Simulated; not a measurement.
Start from `COB(F)F` and change one atom or group to get `OB(F)F`.

PBE0-D4/def2-TZVP geometries, multiplicity 1. Each molecule was computed in one conformer, which needn't be the lowest.

```tsv
property	`COB(F)F`
zero-point energy (PBE0-D4/def2-TZVP) / kJ/mol	138.9
size of the dipole moment (B3LYP/def2-TZVPP) / D	2.37
HOMO–LUMO gap (B3LYP/def2-TZVPP) / eV	9.58
LUMO energy (PBE0/def2-TZVPP) / eV	0.76
HOMO–LUMO gap (ωB97M-V/def2-TZVPP) / eV	13.84
ideal-gas entropy at 298 K and 1 bar (rigid rotor, harmonic PBE0-D4/def2-TZVP) / J/(mol·K)	317
```

Q: What does the change do to each property? (Estimate.)

A: Computed: 
```json
{"property": "zero-point energy (PBE0-D4/def2-TZVP) / kJ/mol", "`OB(F)F`": "65.3", "shift": "-73.6"}
{"property": "size of the dipole moment (B3LYP/def2-TZVPP) / D", "`OB(F)F`": "1.98", "shift": "-0.39"}
{"property": "HOMO–LUMO gap (B3LYP/def2-TZVPP) / eV", "`OB(F)F`": "10.37", "shift": "0.79"}
{"property": "LUMO energy (PBE0/def2-TZVPP) / eV", "`OB(F)F`": "0.34", "shift": "-0.42"}
{"property": "HOMO–LUMO gap (ωB97M-V/def2-TZVPP) / eV", "`OB(F)F`": "14.85", "shift": "1.01"}
{"property": "ideal-gas entropy at 298 K and 1 bar (rigid rotor, harmonic PBE0-D4/def2-TZVP) / J/(mol·K)", "`OB(F)F`": "272", "shift": "-45"}
```

With PBE0 the HOMO falls by 1.31 eV and the LUMO falls by 0.42 eV, so the gap widens by about 0.89 eV. PBE moves the HOMO by -1.11 eV and ωB97M-V by -1.39 eV. The zero-point energy changes by -73.6 kJ/mol with -9 modes. Dipoles are sizes alone; their direction can turn. Modes under 60 cm⁻¹, often nearly free rotors, make the harmonic entropy too high.

B3LYP here is the variant with VWN-RPA as its local correlation; programs differ in this.

Positive LUMOs are unbound, so they and the gaps depend on the basis.

Wall-clock times of runs on species here (5 to 8 atoms): PBE0-D4/def2-TZVPP single point (2 runs), 0.75 to 2.8 s each; B97M-V/def2-TZVPP single point (2 runs), 1.9 to 10 s each; wB97M-V/def2-TZVPP single point (2 runs), 2.3 to 11 s each; PBE0-D4/def2-TZVP relaxation (2 runs), 7 to 45 s each; PBE0-D4/def2-TZVP vibrational analysis (2 runs), 20 s to 1.9 min each. They ran on 2 to 4 threads of Intel Xeon Platinum 8259CL (where recorded). Some hosts were shared, so the times are rough. The program was a development build.
